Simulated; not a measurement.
One change: `BCSBO` becomes `CSBO`.

PBE0-D4/def2-TZVP geometries, multiplicity 1. Each molecule was computed in one conformer, which needn't be the lowest.

```
                             property  `BCSBO`
 HOMO–LUMO gap (PBE0/def2-TZVPP) / eV     7.24
   LUMO energy (PBE0/def2-TZVPP) / eV    -0.91
  LUMO energy (B3LYP/def2-TZVPP) / eV    -1.10
  HOMO energy (B3LYP/def2-TZVPP) / eV    -7.91
   HOMO energy (PBE0/def2-TZVPP) / eV    -8.15
LUMO energy (ωB97M-V/def2-TZVPP) / eV     1.05
```

**Question.** What does the change do to each property? (An estimate is asked.)

**Answer.** The program gave:
```tsv
property	`CSBO`	shift
HOMO–LUMO gap (PBE0/def2-TZVPP) / eV	7.19	-0.05
LUMO energy (PBE0/def2-TZVPP) / eV	0.07	0.98
LUMO energy (B3LYP/def2-TZVPP) / eV	-0.14	0.96
HOMO energy (B3LYP/def2-TZVPP) / eV	-6.88	1.03
HOMO energy (PBE0/def2-TZVPP) / eV	-7.12	1.03
LUMO energy (ωB97M-V/def2-TZVPP) / eV	1.97	0.92
```

With PBE0 the HOMO rises by 1.03 eV and the LUMO rises by 0.98 eV, so the gap narrows by about 0.05 eV. PBE moves the HOMO by 1.07 eV and ωB97M-V by 1.00 eV.

B3LYP here is the variant with VWN-RPA as its local correlation; programs differ in this.

Positive LUMOs are unbound, so they and the gaps depend on the basis.

Wall times of runs on species here (9 to 11 atoms): PBE0-D4/def2-TZVPP single point (2 runs), 2.1 to 2.4 s each on 2 to 4 threads; PBE0-D4/def2-TZVP vibrational analysis, 1.7 min on 2 threads. The processor was Arm Neoverse V2. The hosts were shared, so the times are rough. The program was a development build.
